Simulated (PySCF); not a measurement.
One of the candidates below gave these computed data.

All candidates are C7H9N.

- 1H NMR: chemical shifts (computed TMS as zero) by class: 2.08 (3 H), 2.01 (3 H), 1.79 (1 H), 1.61 (1 H), 1.59 (1 H) ppm [GIAO PBE0/pcSseg-1]
- Rotational structure: rotational constants A, B, C: 3.599, 1.321, 1.085 GHz [GFN2-xTB]
- NMR, other nuclei: isotropic shieldings of nuclei other than C and H, by class: -22 (1 N) ppm [GIAO PBE0/pcSseg-1]
- UV, strongest line: among the 8 lowest singlet transitions: S3 at 7.11 eV (174 nm, f = 0.347) [TDDFT CAM-B3LYP/def2-SVPD]
- 13C NMR: chemical shifts (computed TMS as zero) by class: 135.9 (1 C), 124.9 (1 C), 119.3 (1 C), 25.3 (1 C), 25.0 (1 C), 13.9 (1 C), 2.1 (1 C) ppm [GIAO PBE0/pcSseg-1]
- Triplet: lowest triplet excitation (Tamm–Dancoff): 4.40 eV [TDA CAM-B3LYP/def2-SVPD]
- UV, first state: lowest singlet excitation: 6.84 eV (181 nm, f = 0.118) [TDDFT CAM-B3LYP/def2-SVPD]
- Dipole: 4.60 D [CAM-B3LYP/def2-SVPD]
- Polarisability: 86.5 au [CAM-B3LYP/def2-SVPD]

The electronic properties come from PySCF, for the isolated species, density fitting. Levels stand in brackets. Geometry: GFN2-xTB; no solvent, vibrations or thermal averaging. NMR classes are plain means over equivalent atoms (diastereotopic ones count apart unless rotation or inversion swaps them), as if these changed places fast.

Question: Which candidate is it?
A. `C=C[C@H](C)/C=C/C#N`
B. `CN[C@]12C=C[C@H]1C=C2`
C. `CCc1ccncc1`
D. `CC(C)=C1C[C@@H]1C#N`
E. `C#CCN(C)CC#C`

Answer: D. It is `CC(C)=C1C[C@@H]1C#N`. Numbering: `[CH3:1][C:2]([CH3:3])=[C:4]1[CH2:5][C@@H:6]1[C:7]#[N:8]`. Its formula, C7H9N, gives 4 degrees of unsaturation: 1 ring and 3 π bonds in the structure found. 7 carbons fall into 7 classes; from least to most shielded: fully substituted alkene carbon [C2] (135.9 ppm), nitrile carbon [C7] (124.9 ppm), fully substituted alkene carbon [C4] (119.3 ppm), allylic carbon [C1] (25.3 ppm), allylic carbon [C3] (25.0 ppm), allylic carbon [C5] (13.9 ppm), sp3 carbon next to a nitrile [C6] (2.1 ppm). Hydrogen classes from least to most shielded: 3 H on an allylic carbon, C3 (2.08 ppm), 3 H on an allylic carbon, C1 (2.01 ppm), 1 H on an sp3 carbon next to a nitrile, C6 (1.79 ppm), 1 H on an allylic carbon, C5 (1.61 ppm), 1 H on an allylic carbon, C5 (1.59 ppm). The other shieldings belong to: -22 ppm, nitrile nitrogen [N8]. The optimised geometry has point group C1 and is an asymmetric top.

The others, at the same levels:
- `CN[C@]12C=C[C@H]1C=C2` fails: it has 5 carbon classes against 7; its computed 13C shifts are 157.0 (2 C), 156.1 (2 C), 80.6 (1 C), 55.5 (1 C), 35.4 (1 C) ppm, 1H shifts are 7.08 (2 H), 6.96 (2 H), 3.99 (1 H), 2.53 (3 H), 0.79 (1 H) ppm and smallest rotational constant is 1.692 GHz (against 1.085 GHz).
- `C=C[C@H](C)/C=C/C#N` fails: its computed 13C shifts are 168.6 (1 C), 148.7 (1 C), 122.5 (1 C), 122.2 (1 C), 103.9 (1 C), 52.3 (1 C), 23.6 (1 C) ppm, 1H shifts are 6.74 (1 H), 5.92 (1 H), 5.47 (1 H), 5.38 (1 H), 5.34 (1 H), 2.78 (1 H), 1.21 (3 H) ppm and rotational constant A is 4.099 GHz (against 3.599 GHz).
- `C#CCN(C)CC#C` fails: it has 4 carbon classes against 7; its computed 13C shifts are 83.9 (2 C), 80.3 (2 C), 47.6 (2 C), 39.9 (1 C) ppm, 1H shifts are 3.41 (4 H), 2.51 (3 H), 1.68 (2 H) ppm and rotational constant A is 4.660 GHz (against 3.599 GHz).
- `CCc1ccncc1` fails: it has 5 carbon classes against 7; its computed 13C shifts are 159.8 (1 C), 156.1 (2 C), 127.9 (2 C), 34.8 (1 C), 22.1 (1 C) ppm, 1H shifts are 8.90 (2 H), 7.23 (2 H), 2.64 (2 H), 1.23 (3 H) ppm and lowest singlet excitation is 5.16 eV (240 nm, f = 0.005) (against 6.84 eV).

Each candidate is one conformer, not necessarily the lowest. Dipoles, sizes and rotational constants follow the conformer. The torsions of the flexible species, by atom-mapped SMILES:
- `[CH3:1][NH:2][C@:3]12[CH:4]=[CH:5][C@H:6]1[CH:7]=[CH:8]2`: C1–N2–C3–C4 42°
- `[CH2:1]=[CH:2][C@H:3]([CH3:4])/[CH:5]=[CH:6]/[C:7]#[N:8]`: C1–C2–C3–C4 -122°, C2–C3–C5–C6 -116°
- `[CH:1]#[C:2][CH2:3][N:4]([CH3:5])[CH2:6][C:7]#[CH:8]`: C2–C3–N4–C5 68°, C3–N4–C6–C7 -62°
- `[CH3:1][CH2:2][c:3]1[cH:4][cH:5][n:6][cH:7][cH:8]1`: C1–C2–C3–C4 89°

Wall time of the runs with 17 atoms in the input: PBE0/pcSseg-1 NMR shielding (5 runs), 23 to 51 s each; TDDFT PBE0/def2-SVPD, 44 s; TDDFT CAM-B3LYP/def2-SVPD (2 runs), 45 to 55 s each. They ran on one thread of Arm Neoverse V1 (where recorded). Each time covers all that its run computed. Some hosts were shared with other jobs, which can slow a run.
